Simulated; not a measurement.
Values are calculated unless marked as measured or tabulated.
The hafnium ion Hf3+, 69 electrons, occupied as [Kr] 4d10 4f14 5s2 5p5.75 5d1 6d0.25 (fractional occupations, a model configuration).

Code: a radial shooting solver on a logarithmic mesh with Libxc functionals. Model: Dirac Kohn-Sham, PBE, spin-unpolarised, spherical densities, point nucleus; open shells fill j = l - 1/2 first.

Energy parts (eV):
| part | energy |
|---|---|
| total | -410773.14 |
| kinetic | 459599.23 |
| electron-nucleus | -1021094.43 |
| Hartree | 159127.21 |
| exchange-correlation | -8405.15 |

Orbitals (lengths in bohr, moments of r in powers of bohr):
orbital  occ.  eigenvalue (eV)       <r^4>
1s1/2       2        -65231.18   6.619e-07
2s1/2       2        -11173.03   0.0001002
2p1/2       2        -10671.39  0.00006068
2p3/2       4        -9479.416  0.00008643
3s1/2       2        -2568.460    0.003730
3p1/2       2        -2346.301    0.003311
3p3/2       4        -2090.845    0.004305
3d3/2       4        -1715.298    0.002954
3d5/2       6        -1659.590    0.003201
4s1/2       2        -541.0955     0.08931
4p1/2       2        -450.1109     0.09866
4p3/2       4        -391.6782      0.1288
4d3/2       4        -242.2776      0.1713
4d5/2       6        -231.5797      0.1867
5s1/2       2         -96.2573       3.020
5p1/2       2         -70.2597       4.748
5p3/2    3.75         -62.2249       6.443
4f5/2       6         -47.3369      0.8266
4f7/2       8         -45.5856      0.8999
5d3/2       1         -29.1055       28.23
5d5/2       0         -28.3778       30.91
6d3/2    0.25         -12.5111       882.1
6d5/2       0         -12.3593       926.9

The highest occupied level is 6d3/2 at -12.511 eV. The configuration is held as typed, so some empty levels lie below it. Summed over all electrons, <r^2> = 38.94 bohr^2, which gives a Langevin (diamagnetic) susceptibility term of -30.8 x 10^-6 cm^3/mol. The density falls to 0.001 e/bohr^3 at r = 3.37 bohr.

Time and hardware: the calculation behind this took 0.19 s of wall time on one thread of Arm Neoverse V2. The host was shared, so the time is rough.
